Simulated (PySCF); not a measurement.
C4H8OSi.
SMILES with atom numbers: `[O:1]=[C:2]1[CH2:3][CH2:4][C@@H:5]1[SiH3:6]` (hydrogens: H7, H8 on C3; H9, H10 on C4; H11 on C5; H12, H13, H14 on Si6)

The closed-shell ground state was solved at several levels (PySCF, density fitting, gas phase, non-relativistic). Geometry: PBE0-D3(BJ)/def2-SVP; no solvent, vibrations or thermal averaging.

| level | basis functions | HOMO (eV) | LUMO (eV) | gap (eV) | dipole (D) |
| --- | --- | --- | --- | --- | --- |
| PBE/pcSseg-1 | 149 | -5.72 | -1.79 | 3.93 | 2.66 |
| BLYP/pcSseg-1 | 149 | -5.61 | -1.65 | 3.96 | 2.66 |
| HF/pcSseg-1 | 149 | -10.81 | 3.30 | 14.11 | 3.29 |
| BP86/pcSseg-1 | 149 | -5.84 | -1.88 | 3.96 | 2.70 |
| B3LYP/pcSseg-1 | 149 | -6.97 | -0.95 | 6.02 | 2.82 |
| OPBE/pcSseg-1 | 149 | -5.67 | -1.71 | 3.96 | 2.65 |
| KT2/pcSseg-1 | 149 | -5.89 | -1.77 | 4.12 | 2.66 |
| KT3/pcSseg-1 | 149 | -5.87 | -1.75 | 4.12 | 2.62 |
| LDA/pcSseg-1 | 149 | -5.88 | -2.01 | 3.87 | 2.77 |

Problem. What might B97-D/pcSseg-1 (149 basis functions) give for the same quantities?

Solution. HOMO -5.74 eV, LUMO -1.70 eV, gap 4.04 eV, dipole 2.71 D.

Problem. Over all these levels, which gives the widest orbital gap and which the narrowest?

Solution. HF/pcSseg-1 (Hartree–Fock, all exact exchange) has the widest, 14.11 eV, and LDA/pcSseg-1 (LDA) the narrowest, 3.87 eV. From the narrowest to the widest the HOMO moves by -4.93 eV and the LUMO by +5.31 eV.

Problem. In the pcSseg-1 basis, how does the gap go with the fixed share of exact exchange?

Solution. LDA (0 %) 3.87 eV; PBE (0 %) 3.93 eV; BP86 (0 %) 3.96 eV; OPBE (0 %) 3.96 eV; BLYP (0 %) 3.96 eV; B97-D (0 %) 4.04 eV; KT2 (0 %) 4.12 eV; KT3 (0 %) 4.12 eV; B3LYP (20 %) 6.02 eV; HF (100 %) 14.11 eV. Each rise in the share widens the gap here.

Problem. How far do the dipole and the HOMO energy spread over the levels?

Solution. The dipole runs from 2.62 to 3.29 D (mean 2.75 D) and the HOMO from -10.81 to -5.61 eV.

Timing: 10 timed runs behind this (inputs of 14 atoms) took 13 to 31 s of wall time each (median 29 s), on one thread of Arm Neoverse V1. Of these: HF/pcSseg-1 NMR shielding, 13 s; LDA/pcSseg-1 NMR shielding, 22 s; KT3/pcSseg-1 NMR shielding, 28 s; OPBE/pcSseg-1 NMR shielding, 29 s; PBE/pcSseg-1 NMR shielding, 30 s; KT2/pcSseg-1 NMR shielding, 31 s. The times give a sense of scale, and aren't a controlled comparison. The hosts were shared with other jobs, which can slow a run.
